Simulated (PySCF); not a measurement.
**Broadened absorption spectrum of C5H9NS**

C₅H₉NS.
Geometry (GFN2-xTB, Å), atoms numbered from 1 in this order:
```
atom  x, y, z in Å
C1    -1.8901    0.7786   -0.2548
C2    -1.7880   -0.7246   -0.4284
S3    -0.2083   -1.2738   -1.1608
C4     0.9681   -0.8894    0.1841
C5     1.7541    0.3912   -0.1049
C6     2.6162    0.7090    1.0044
N7     3.2810    0.9471    1.9031
H8    -2.8982    1.0427    0.0589
H9    -1.6777    1.2828   -1.1951
H10   -1.1973    1.1369    0.5042
H11   -2.5388   -1.0835   -1.1317
H12   -1.9117   -1.2503    0.5193
H13    0.4011   -0.8083    1.1107
H14    1.6460   -1.7399    0.2560
H15    1.0746    1.2313   -0.2721
H16    2.3615    0.2591   -1.0043
```

The calculation used TDDFT CAM-B3LYP/def2-SVPD, vertical, gas phase, core orbitals frozen in the response in PySCF 2.14.0, density-fitted response routines.

Broadening: Gaussians 0.25 eV wide at half height, area fixed by f = 4.319×10⁻⁹ ∫ε dν̃. The width is an assumption, not a result. The curve ends short of the highest state used, and states not computed would add to its high-energy end.

E (eV), ε (L mol⁻¹ cm⁻¹) and a bar:
```
     5.13          0 
     5.19          0 
     5.25          2 
     5.30          5 
     5.36         12 
     5.42         21 
     5.48         27 
     5.54         26 
     5.60         18 
     5.66          9 
     5.72          3 
     5.78          1 
     5.84          0 
     5.90          1 
     5.96          9 
     6.02         52 
     6.08        229 ##
     6.14        736 ######
     6.20       1725 ##############
     6.26       2959 ########################
     6.32       3762 ##############################
     6.37       3724 ##############################
     6.43       2982 ########################
     6.49       2029 ################
     6.55       1238 ##########
     6.61        680 #####
     6.67        396 ###
     6.73        482 ####
     6.79       1021 ########
     6.85       1881 ###############
     6.91       2582 #####################
     6.97       2637 #####################
     7.03       2115 #################
     7.09       1557 ############
     7.15       1331 ###########
     7.21       1425 ###########
```

Question: Locate the maxima and give the states behind the curve.

Answer: 225 nm (5.50 eV), ε about 28, made up of S1 (100%); 195 nm (6.34 eV), ε about 3800, made up of S2 (93%); 179 nm (6.94 eV), ε about 2700, made up of S4 (98%) (ε in L mol⁻¹ cm⁻¹; maxima over ε = 5, shares over 10%). At its high-energy end, 7.21 eV, the curve is still rising (ε about 1400, from S5 and S6). The states used: S1 5.50 eV (f 0.0003); S2 6.33 eV (f 0.033); S3 6.50 eV (f 0.0084); S4 6.94 eV (f 0.025); S5 7.19 eV (f 0.0084); S6 7.41 eV (f 0.023); S7 7.71 eV (f 0.024); S8 7.81 eV (f 0.016).

Question: On this curve, what absorbance would a 10⁻⁴ mol/L sample give at 193 nm over a 1 cm path?

Answer: 193 nm is 6.424 eV, where ε is about 3100 L mol⁻¹ cm⁻¹, so A = ε c l ≈ 0.31 (Beer–Lambert, with the gas-phase spectrum and the assumed width).

Question: What would ε be at 6.34 eV, the highest of these maxima, with half the width (0.125 eV)?

Answer: About 7010 L mol⁻¹ cm⁻¹ against 3830, a factor of about 1.8; a lone state at its own centre would give exactly 2.

Question: Coming from long wavelengths, where does ε first pass 100 L mol⁻¹ cm⁻¹?

Answer: At about 205 nm (6.05 eV), 0.54 eV above S1.

One conformer stands for the species.

Cost: the TDDFT CAM-B3LYP/def2-SVPD run behind this (16 atoms in its input) took 45 s (wall time) on one thread of Arm Neoverse V2, with a peak memory of 1 GiB. The host was shared with other jobs.
